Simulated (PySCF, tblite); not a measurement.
Isomers of C3H9FSSi2. Level: GFN2-xTB in tblite, geometry and Hessian alike; calculated harmonic values, unscaled, isolated species. This tight-binding method is rough: wavenumbers can miss measured ones by several per cent, in bad cases by 10 to 20. Modes of hydrogen on silicon can be 10 to 20 % off. One conformer each.

Electronic energies: PBE0/pcSseg-1 single points on the GFN2-xTB geometries (PySCF, gas phase).

| SMILES | electronic energy, lowest = 0 (kJ/mol) |
| --- | --- |
| FC/C=C\[SiH2]S[SiH3] | 240.8 |
| F[C@@]1([SiH3])C[SiH2]CS1 | 296.9 |
| F/C=C\[SiH2]CS[SiH3] | 314.6 |
| F[C@]1(C[SiH3])[SiH2]CS1 | 349.5 |
| C=C[Si@@](C)(F)S[SiH3] | 0.0 |

**Question.** How do GFN2-xTB zero-point energies change the relative energies?

**Answer.** 
```
                   SMILES  ZPE (kJ/mol)  of it from modes above 1550 cm⁻¹  electronic (kJ/mol)  with ZPE, lowest = 0 (kJ/mol)  lowest mode (cm⁻¹)  rings
   C=C[Si@@](C)(F)S[SiH3]         282.7                             161.7                  0.0                            0.0                  35      0
     FC/C=C\[SiH2]S[SiH3]         274.0                             150.4                240.8                          232.1                  33      0
F[C@@]1([SiH3])C[SiH2]CS1         273.3                             140.5                296.9                          287.5                  56      1
     F/C=C\[SiH2]CS[SiH3]         269.6                             151.1                314.6                          301.5                  13      0
 F[C@]1(C[SiH3])[SiH2]CS1         271.7                             140.0                349.5                          338.4                  45      1
```

The zero-point energies span 13.1 kJ/mol, from `F/C=C\[SiH2]CS[SiH3]` to `C=C[Si@@](C)(F)S[SiH3]`. The order is unchanged.

**Question.** And how do the electronic energies of GFN2-xTB itself compare?

**Answer.** `C=C[Si@@](C)(F)S[SiH3]` 0.0; `FC/C=C\[SiH2]S[SiH3]` 115.3; `F[C@@]1([SiH3])C[SiH2]CS1` 205.8; `F/C=C\[SiH2]CS[SiH3]` 219.8; `F[C@]1(C[SiH3])[SiH2]CS1` 249.2 kJ/mol, lowest = 0. Against the energies above, taken from the same isomer `C=C[Si@@](C)(F)S[SiH3]`, the largest difference is 125.5 kJ/mol.

**Question.** What do entropy and thermal enthalpy add at 298.15 K and 1 bar (rigid rotor, harmonic oscillator, one conformer each)?

**Answer.** 
| SMILES | point group | symmetry number | S (J/(mol K)) | H − H(0) (kJ/mol) | ZPE + H − H(0) − TS (kJ/mol) |
| --- | --- | --- | --- | --- | --- |
| C=C[Si@@](C)(F)S[SiH3] | C1 | 1 | 466.7 | 34.55 | 178.1 |
| FC/C=C\[SiH2]S[SiH3] | Cs | 1 | 450.7 | 32.04 | 171.6 |
| F[C@@]1([SiH3])C[SiH2]CS1 | C1 | 1 | 412.0 | 29.21 | 179.6 |
| F[C@]1(C[SiH3])[SiH2]CS1 | C1 | 1 | 419.7 | 29.79 | 176.3 |

Not tabulated: `F/C=C\[SiH2]CS[SiH3]` (lowest mode only 13 cm⁻¹).

Wall-clock times with 16 atoms in the input: PBE0/pcSseg-1 NMR shielding in PySCF (5 runs), 15 to 44 s each. They ran on one thread of various AMD EPYC, Arm Neoverse and Intel Xeon processors. The hosts were shared with other jobs.
